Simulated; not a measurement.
Start from `C[S][Al]([OH])[SiH3]` and change one atom or group to get `[CH3][Al]([OH])[SiH3]`.

PBE0-D4/def2-TZVP geometries, multiplicity 1. Each molecule was computed in one conformer, which needn't be the lowest.

```
                                          property  `C[S][Al]([OH])[SiH3]`
                 HOMO energy (PBE/def2-TZVPP) / eV                   -5.96
size of the dipole moment (ωB97M-V/def2-TZVPP) / D                    0.91
             HOMO–LUMO gap (B3LYP/def2-TZVPP) / eV                    5.70
  size of the dipole moment (B3LYP/def2-TZVPP) / D                    0.97
                HOMO energy (PBE0/def2-TZVPP) / eV                   -7.15
                 LUMO energy (PBE/def2-TZVPP) / eV                   -1.78
```

(1) Give the same properties after the change, and the shifts. (An estimate is asked.)

Answers

(1) Computed: 
```tsv
property	`[CH3][Al]([OH])[SiH3]`	shift
HOMO energy (PBE/def2-TZVPP) / eV	-6.18	-0.22
size of the dipole moment (ωB97M-V/def2-TZVPP) / D	0.13	-0.78
HOMO–LUMO gap (B3LYP/def2-TZVPP) / eV	5.87	0.17
size of the dipole moment (B3LYP/def2-TZVPP) / D	0.14	-0.83
HOMO energy (PBE0/def2-TZVPP) / eV	-7.30	-0.15
LUMO energy (PBE/def2-TZVPP) / eV	-1.81	-0.03
```

Dipoles are sizes alone; their direction can turn.

B3LYP here is the variant with VWN-RPA as its local correlation; programs differ in this.

Positive LUMOs are unbound, so they and the gaps depend on the basis.

Wall times of runs on species here (11 to 12 atoms): PBE0-D4/def2-TZVPP single point (2 runs), 3.1 to 3.9 s each on 2 to 4 threads; B97M-V/def2-TZVPP single point, 7 s on 2 threads; PBE0-D4/def2-TZVP relaxation (2 runs), 25 to 85 s each on 2 to 4 threads; PBE0-D4/def2-TZVP vibrational analysis, 2.7 min on 2 threads. They ran on Arm Neoverse V2 or Intel Xeon Platinum 8488C. The hosts were shared, and the program was a development build.
